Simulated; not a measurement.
CH$_{6}$AlFSi$_{2}$, SMILES `[F][Al]1[SiH2]C[SiH2]1`. Charge 0, multiplicity 1. The structure was optimised at the PBE0-D4/def2-TZVP level.

```xyz
11

F    -3.322   -0.960    0.777
Al   -1.791   -0.534    0.334
Si    0.472   -1.456    0.166
C     1.029    0.370    0.129
Si   -0.486    1.406   -0.395
H     1.184   -2.274    1.187
H     0.720   -2.083   -1.166
H     1.294    0.659    1.153
H     1.905    0.539   -0.503
H    -0.500    1.559   -1.881
H    -0.505    2.773    0.198
```

Problem. What is the dipole moment at ωB97M-V/def2-TZVPP? (Estimate.)

Solution. The program gave: 1.09 D, with components (1.02, 0.37, 0.14) D in this frame, pointing from negative to positive charge.

Problem. And with PBE, r2SCAN, B3LYP? (Estimate.)

Solution. The calculation gave: PBE 1.30 D, r2SCAN 1.25 D, B3LYP 1.19 D.

Problem. Give the Mulliken charges with ωB97M-V, PBE, r2SCAN in def2-TZVPP. (Estimate.)

Solution. The calculation gave: 
```csv
atom,ωB97M-V,PBE,r2SCAN
F1,-0.33,-0.29,-0.34
Al2,0.54,0.52,0.63
Si3,0.03,0.02,0.06
C4,-0.45,-0.28,-0.32
Si5,0.03,0.02,0.06
H6,-0.02,-0.05,-0.08
H7,-0.02,-0.05,-0.07
H8,0.15,0.12,0.10
H9,0.13,0.10,0.09
H10,-0.02,-0.05,-0.07
H11,-0.02,-0.05,-0.08
```

B3LYP here is the variant with VWN-RPA as its local correlation; programs differ in this.

Wall-clock times of runs on this molecule (11 atoms): PBE0-D4/def2-TZVPP single point, 4 s; wB97M-V/def2-TZVPP single point, 15 s; PBE0-D4/def2-TZVP relaxation, 35 s. They ran on 4 threads of Arm Neoverse V1. The hosts were shared, and the program was a development build.
